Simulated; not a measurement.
Problem. These are the eigenvalues of the occupied orbitals of an atom or ion with whole-number occupations (hartree). All-electron calculation, scalar-relativistic Kohn-Sham, PBE, spin-polarised, spherical densities, finite nucleus; Fermi nuclear charge, rms radius of each element as measured or else 0.836 A^(1/3) + 0.57 fm. Program: a radial shooting solver on a logarithmic mesh with Libxc functionals.

| orbital | eigenvalue |
|---|---|
| 1s up | -7791.840 |
| 1s down | -7791.838 |
| 2s up | -1616.716 |
| 2s down | -1616.715 |
| 2p up | -1181.315 |
| 2p down | -1181.314 |
| 3s up | -438.2157 |
| 3s down | -438.2144 |
| 3p up | -322.6759 |
| 3p down | -322.6746 |
| 3d up | -257.8030 |
| 3d down | -257.8019 |
| 4s up | -128.5269 |
| 4s down | -128.5252 |
| 4p up | -91.21178 |
| 4p down | -91.20991 |
| 4d up | -66.57585 |
| 4d down | -66.57386 |
| 4f up | -44.41027 |
| 4f down | -44.40838 |
| 5s up | -35.58460 |
| 5s down | -35.58167 |
| 5p up | -23.05023 |
| 5p down | -23.04726 |
| 5d up | -13.94610 |
| 5d down | -13.94223 |
| 6s up | -8.09933 |
| 6s down | -8.09221 |
| 5f up | -5.70820 |
| 5f down | -5.70323 |
| 6p up | -4.54765 |
| 6p down | -4.53715 |
| 6d up | -2.03890 |
| 6d down | -2.00636 |
| 7s up | -1.81953 |
| 7p up | -1.09819 |

Which element is it, and in what charge state? The configuration may be excited. Open shells, if any, are filled with parallel spins first.

Solution. Z = 116, livermorium, charge +3: Lv3+ in [Rn] 5f14 6d10 7s1 7p2. The list shows which subshells hold electrons but not how many an open one holds; the 1s level, -7791.8 hartree, gives Z - s = 124.8 by -(Z - s)^2/2, which with screening and relativity narrows Z to a few neighbours, and the depths of the outer levels then fix element, charge and occupations together.

Time and hardware: the run behind this took 0.3 s of wall time on one thread (processor not recorded).
